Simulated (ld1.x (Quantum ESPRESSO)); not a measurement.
LDA (PZ) RRKJ dataset for Ra (Z = 88), scalar-relativistic all-electron reference.

The input file (ld1.x (Quantum ESPRESSO) 7.5):

```
&input
   title='Ra', zed=88., rel=1, dft='PZ', iswitch=3,
   config='[Rn] 6d0 7s1.5 7p0.5',
   nld=3, rlderiv=4.10, eminld=-2.0, emaxld=5.0, deld=0.02
 /
 &inputp
   pseudotype=2, tm=.false., rho0=0.01, lloc=-2, rcloc=3.60,
   nlcc=.false.,
   file_pseudopw='Ra.UPF', file_wfcaegen='ae.wfc', file_wfcncgen='nc.wfc', file_beta='beta', file_chi='chi'
 /
3
7S  1  0   1.50   0.00  3.75  3.75  0.0
7P  2  1   0.50   0.00  3.65  3.65  0.0
6D  3  2   0.00   0.00  3.80  3.80  0.0
 &test
   configts(1)='6d0 7s1.5 7p0.5'
 /
```

Command:

```bash
ld1.x < Ra.in > Ra.out
```

The program printed (shortened: banner, matrices, multipoles, cross overlaps and the repeated all-electron block are left out):

```
[... start of the log left out ...]
     s(3P/3P) =  1.000000  <r> =   0.1612  <r2> =    0.0301  r(max) =   0.1474
     s(4S/4S) =  1.000000  <r> =   0.3440  <r2> =    0.1335  r(max) =   0.3239
     s(4P/4P) =  1.000000  <r> =   0.3690  <r2> =    0.1546  r(max) =   0.3448
     s(3D/3D) =  1.000000  <r> =   0.1463  <r2> =    0.0250  r(max) =   0.1207
     s(5S/5S) =  1.000000  <r> =   0.7309  <r2> =    0.5974  r(max) =   0.6857
     s(5P/5P) =  1.000000  <r> =   0.8254  <r2> =    0.7653  r(max) =   0.7673
     s(4D/4D) =  1.000000  <r> =   0.3845  <r2> =    0.1702  r(max) =   0.3491
     s(6S/6S) =  1.000000  <r> =   1.6701  <r2> =    3.1212  r(max) =   1.5071
     s(5D/5D) =  1.000000  <r> =   0.9962  <r2> =    1.1309  r(max) =   0.8804
     s(4F/4F) =  1.000000  <r> =   0.3877  <r2> =    0.1772  r(max) =   0.3081
     s(6P/6P) =  1.000000  <r> =   2.0922  <r2> =    4.9443  r(max) =   1.8407
     s(6D/6D) =  1.000000  <r> =   4.0800  <r2> =   20.0578  r(max) =   2.9599
     s(7S/7S) =  1.000000  <r> =   4.6177  <r2> =   24.0898  r(max) =   3.9955
     s(7P/7P) =  1.000000  <r> =   6.6968  <r2> =   50.9648  r(max) =   5.6699

     ------------------------ End of All-electron run ------------------------

     --------------------- Generating NC pseudopotential ---------------------

      Generating local potential from pseudized AE potential:
      Matching radius rcloc =   3.6000
      Enforcing V''(0)=0 (lloc=-2)

      Local pseudo, rcloc= 3.570 Estimated cut-off energy=     2.56 Ry
     Message from routine compute phi:
     negative determinant

      ld=   0.074406 f2ae -0.201289 faenor  0.307793
           0        1288        1287   99.252110668426042

 %%%%%%%%%%%%%%%%%%%%%%%%%%%%%%%%%%%%%%%%%%%%%%%%%%%%%%%%%%%%%%%%%%%%%%%%%%%%%%
     Error in routine compute_chi (1):
     n is too large
 %%%%%%%%%%%%%%%%%%%%%%%%%%%%%%%%%%%%%%%%%%%%%%%%%%%%%%%%%%%%%%%%%%%%%%%%%%%%%%

     stopping ...
```

The run stopped because the Bessel-function wave could not be built (negative determinant in compute_phi), and the routine for χ then failed on it.

The run took about 0.73 s on one core of a shared server CPU.
